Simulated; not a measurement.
Which method gave which barrier?

Saddle point of CH₅BFNO, closed shell (CH₅BFNO ([CH3][NH][B]([OH])[F]) → CH₅N ([CH3][NH2]) + BOF (still joined by a long B–N bond); bonds formed: N2–H5; bonds broken: O4–H5; bonds weakened to dative contacts: B1–N2), PBE0-D4/def2-TZVP structure:

```
10
angstrom
B -0.4558 0.1491 1.3297
N 0.5166 0.1272 0.1137
C -0.0156 -0.0651 -1.2327
O -0.1031 -0.9095 1.9957
H 0.6712 -0.8352 0.9159
F -1.3842 1.0846 1.4809
H 1.2470 0.8299 0.1344
H 0.7852 -0.3121 -1.9308
H -0.5378 0.8261 -1.5893
H -0.7235 -0.8952 -1.2175
```

Program: an electronic-structure code. Basis: def2-TZVPP, with def2-QZVPP for the basis limit. Cores are frozen in the correlated methods. Extrapolation: Hartree–Fock as exp(−7.88 √X), correlation as X^−2.97. Four methods, as single points on the PBE0-D4 structures, gave these electronic barriers from the start structure: 1.813, 2.030, 2.108, 2.709 eV.

Question: The methods were, in alphabetical order, CCSD(T), HF, PBE-D4, PBE0-D4. Which gave which? (A judgement: the text doesn't fix the answer.)

Answer: The calculation gives: PBE-D4 1.813; PBE0-D4 2.030; CCSD(T) 2.108; HF 2.709 eV. For comparison, CCSD(T) at an estimated basis limit (MP2 extrapolated from triple and quadruple zeta, plus CCSD(T) − MP2 in triple zeta) gives 2.122 eV.

T1 diagnostic: at most 0.014.

Labels in which every atom is bracketed show which atoms are joined, not bond orders.

For scale, one of the runs: CCSD(T)/def2-TZVPP, 225 basis functions, launched by `dft run in.yaml --threads 4 --pin off --events-out ev --progress --plain --max-ram 9574MiB`. The run took 2.8 min on 4 CPU threads of an Arm Neoverse N1 (shared host), with 4 GiB of host memory at its peak.
